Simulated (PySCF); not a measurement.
NMR data simulated for an unnamed compound:

1H NMR (400 MHz, computed): δ 5.29 (m, 1H), 5.17 (m, 1H), 4.10 (m, 1H), 3.97 (m, 1H), 3.76 (m, 1H), 3.59 (m, 1H), 3.23 (m, 1H), 2.18 (m, 1H), 1.14 (m, 2H), 0.41 (d, 3H), -0.89 (br s, 1H).

13C{1H} NMR (computed): δ 31.5 (CH2), -4.8 (CH3).

Level of theory: GFN2-xTB structure, σ from GIAO-PBE0/pcSseg-1, in PySCF 2.14.0 with density-fitted response routines (relativity neglected, one computed conformer, rapidly exchanging positions averaged, no solvent).

Shifts are taken against calculated references (same method and geometry level): 1H, 13C vs TMS.

Question: Which of these does the molecule contain: an NH or NH2 group, a ketone, a Si–H bond, a Si–CH3 group, a nitrile, a CF3 group?

Answer: 
- An NH or NH2 group: yes (δH -0.89 (br s)).
- A ketone: no.
- A Si–H bond: yes (δH 3.76 (m)).
- A Si–CH3 group: yes (δC -4.8; δH 0.41 (d)).
- A nitrile: no.
- A CF3 group: no.

The data belong to `[SiH2]1CN[SiH2][Si@@H](C)[Si@@H]1P`, C$_{2}$H$_{14}$NPSi$_{4}$; they needn't prove each group on their own.

Carbon signals by region: 2 below 50 ppm.

OH and NH positions are those of a molecule without intermolecular hydrogen bonds; in solution they move with solvent, concentration and temperature, and exchange usually removes their couplings. Splittings by 31P in the carbon and heteronuclear signals aren't shown, as no couplings were computed. Shifts are as computed. Against solution values, carbons near 30 ppm lie about +3 ppm off and those near 130 ppm about +5 ppm. Of 1309 compounds with measured shifts, 239 miss one by over three times the rms of a fit or turn the order of signals round; such compounds aren't used in these exercises. Multiplicities follow the n + 1 count of equivalent neighbours, as no J values were calculated; m marks all less simple cases, F and P coupling included.

The PBE0/pcSseg-1 NMR shielding run behind this (22 atoms in its input) needed 84 s of wall time on one thread of Arm Neoverse V1, with a peak memory of 1.1 GiB. The host was shared with other jobs.
